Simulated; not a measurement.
`N#C[SiH2]Cl` and `B[SiH2]C#N` differ in one atom or group.

PBE0-D4/def2-TZVP geometries, multiplicity 1.

```csv
property,`N#C[SiH2]Cl`
zero-point energy (PBE0-D4/def2-TZVP) / kJ/mol,71.5
HOMO energy (ωB97M-V/def2-TZVPP) / eV,-11.90
"ideal-gas entropy at 298 K and 1 bar (rigid rotor, harmonic PBE0-D4/def2-TZVP) / J/(mol·K)",307
HOMO energy (B3LYP/def2-TZVPP) / eV,-9.42
size of the dipole moment (ωB97M-V/def2-TZVPP) / D,3.08
HOMO–LUMO gap (ωB97M-V/def2-TZVPP) / eV,12.54
```

Problem. Give the same properties after the change, and the shifts. (Estimate.)

Solution. Computed: 
```
                                                                                  property  `B[SiH2]C#N`  shift
                                            zero-point energy (PBE0-D4/def2-TZVP) / kJ/mol         117.8   46.3
                                                     HOMO energy (ωB97M-V/def2-TZVPP) / eV        -11.17   0.73
ideal-gas entropy at 298 K and 1 bar (rigid rotor, harmonic PBE0-D4/def2-TZVP) / J/(mol·K)           319     12
                                                       HOMO energy (B3LYP/def2-TZVPP) / eV         -8.80   0.62
                                        size of the dipole moment (ωB97M-V/def2-TZVPP) / D          3.80   0.72
                                                   HOMO–LUMO gap (ωB97M-V/def2-TZVPP) / eV         10.06  -2.48
```

With PBE0 the HOMO rises by 0.65 eV and the LUMO falls by 1.72 eV, so the gap narrows by about 2.37 eV. PBE moves the HOMO by 0.52 eV and ωB97M-V by 0.73 eV. The zero-point energy changes by 46.3 kJ/mol with +6 modes. Dipoles are sizes alone; their direction can turn.

B3LYP here is the variant with VWN-RPA as its local correlation; programs differ in this.

Positive LUMOs are unbound, so they and the gaps depend on the basis.

Wall times of runs on species here (6 to 8 atoms): PBE0-D4/def2-TZVPP single point (2 runs), 2.1 to 4.3 s each; B97M-V/def2-TZVPP single point (2 runs), 4.6 to 16 s each; wB97M-V/def2-TZVPP single point (2 runs), 6.5 to 17 s each; PBE0-D4/def2-TZVP relaxation (2 runs), 15 to 52 s each; PBE0-D4/def2-TZVP vibrational analysis (2 runs), 52 s to 2.3 min each. They ran on 2 threads of Arm Neoverse N1 (where recorded). Some hosts were shared, and the program was a development build.
